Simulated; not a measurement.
Input (CCSD(T)/def2-SVPD):

Input:
```yaml
crystal:
  periodic: [false, false, false]
  atoms:
    - {symbol: Be, position_ang: [-0.16099011, -0.75330412, -0.36115324]}
    - {symbol: Cl, position_ang: [1.23338061, 0.37934056, -1.10525381]}
    - {symbol: Cl, position_ang: [-1.19550058, -0.20209253, 1.19023104]}
basis:
  gaussian:
    orbitals: def2-SVPD
total_charge: -1
magnetization: {spin_polarized: true, initial_magnetization: 1}
correlation: {method: ccsd_t, electrons: outside_noble_gas}
```

Output:

```
Functional definition: HF
integrals: 0.06 GiB planned
644 factors; integrals over basis functions are off by at most 2.3e-4 eV
mean field: 0.21 GiB planned
mean field evaluation 1: about -25400.2853 eV, gradient 9.7e0 eV
mean field evaluation 2: about -25400.4293 eV, gradient 9.7e0 eV
mean field evaluation 4: about -25401.6968 eV, gradient 1.5e0 eV
mean field evaluation 8: about -25401.7751 eV, gradient 2.5e-1 eV
mean field evaluation 16: about -25400.2851 eV, gradient 9.7e0 eV
mean field evaluation 32: about -25399.5070 eV, gradient 6.7e-1 eV
mean field evaluation 64: about -25398.8696 eV, gradient 9.9e-3 eV
mean field -25401.77721376 eV, -933.4980946625 hartree, gradient 5.6e-6 eV, S^2 0.751734; 2 other end points of the search recorded, 0 dependent functions left out
determinant -25401.77721376 eV, -933.4980946625 hartree, with singles and doubles -25411.21023597 eV, -933.8447518349 hartree
determinant -25399.56928256 eV, -933.4169546877 hartree, with singles and doubles -25409.09960226 eV, -933.7671874769 hartree
determinant -25398.86957384 eV, -933.3912408663 hartree, with singles and doubles -25408.35771283 eV, -933.7399235430 hartree
11 core orbitals not correlated
reference -25401.77721376 eV, -933.4980946625 hartree; 9, 8 occupied and 46, 47 virtual orbitals, 644 factors
second order -8.74867365 eV of doubles, -0.00000000 eV of singles
coupled cluster: 0.21 GiB planned
cycle   1  -9.43338139 eV  change   -3.6e-4 eV  update   4.9e-4
cycle   2  -9.43344957 eV  change   -6.8e-5 eV  update   3.0e-4
cycle   3  -9.43348629 eV  change   -3.7e-5 eV  update   1.8e-4
cycle   4  -9.43345470 eV  change    3.2e-5 eV  update   4.8e-5
cycle   5  -9.43346096 eV  change   -6.3e-6 eV  update   2.0e-5
cycle   6  -9.43348321 eV  change   -2.2e-5 eV  update   4.5e-6
cycle   7  -9.43348647 eV  change   -3.3e-6 eV  update   1.7e-6
perturbative correction -0.24112289 eV, -0.0088611029 hartree
Total energy: -25411.45182312 eV, -933.8536299990 hartree
```
